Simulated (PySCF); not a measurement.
# Si2GeH8N2

Si2GeH8N2 is a small molecule, neutral, singlet. The structure, one conformer, was relaxed in the gas phase by PBE0-D3(BJ)/def2-SVP. No frequency run checks that it is a minimum.

SMILES: [GeH3][SiH]1N[SiH2]N1

```csv
atom,x (Å),y (Å),z (Å)
N1,-0.451,1.077,0.991
Si2,-0.359,1.981,-0.500
N3,0.823,0.800,-1.018
Si4,0.703,-0.128,0.461
Ge5,-0.210,-2.313,0.177
H6,-0.877,1.264,1.887
H7,0.130,3.390,-0.368
H8,-1.610,2.029,-1.322
H9,1.206,0.575,-1.924
H10,1.952,-0.222,1.288
H11,0.774,-3.260,-0.543
H12,-0.560,-2.962,1.534
H13,-1.501,-2.245,-0.663
```

Shieldings: GIAO PBE0/pcSseg-1. Shifts are against computed references at the same level: H TMS (σ 31.27 ppm), Si TMS (σ 352.0 ppm). Core levels by delta-SCF with SCAN, pcX-2 on the ionised atom and pcseg-1 elsewhere, spin-free X2C (2p3/2 is the spin-free 2p value less a third of a first-order spin-orbit splitting); from the vacuum level, for chosen atoms.

Give the shieldings and core levels atom by atom.


```csv
atoms,bonded to,σ (ppm),δ (ppm),core level (eV)
N1 N3,2 Si + 1 H,251.1,-,1s 403.87
Si2,2 N + 2 H,365.6,-13.6,2p3/2 107.22
Si4,1 Ge + 2 N + 1 H,341.5,10.5,2p3/2 106.97
Ge5,1 Si + 3 H,1681.0,-,-
H6,1 N,31.41,-0.14,-
H7,1 Si,25.38,5.89,-
H8,1 Si,25.39,5.87,-
H9,1 N,31.40,-0.13,-
H10,1 Si,24.71,6.56,-
H11 H12 H13,1 Ge,27.82,3.45,-
```

Values are those of this one static structure, with the three H of a rotating XH3 group averaged; atoms that internal rotation interchanges would show their mean in an NMR spectrum.

By CAM-B3LYP/def2-SVPD (TDDFT singlets, Tamm-Dancoff triplets, ionisation by delta-SCF), where does absorption start, and what does vertical ionisation take?

The lowest singlet lies at 5.31 eV (f 0.003), the strongest of the first 6 at 6.73 eV (f 0.076), the lowest triplet at 4.93 eV; vertical ionisation takes 8.91 eV.

Shieldings and excitations lack spin-orbit coupling, which matters at and next to atoms heavier than Zn.

The 3 runs behind this took 2.4 min in all, one thread each of Arm Neoverse V1 on a shared host, launched as `OMP_NUM_THREADS=1 python cluster_run.py task.json out`.
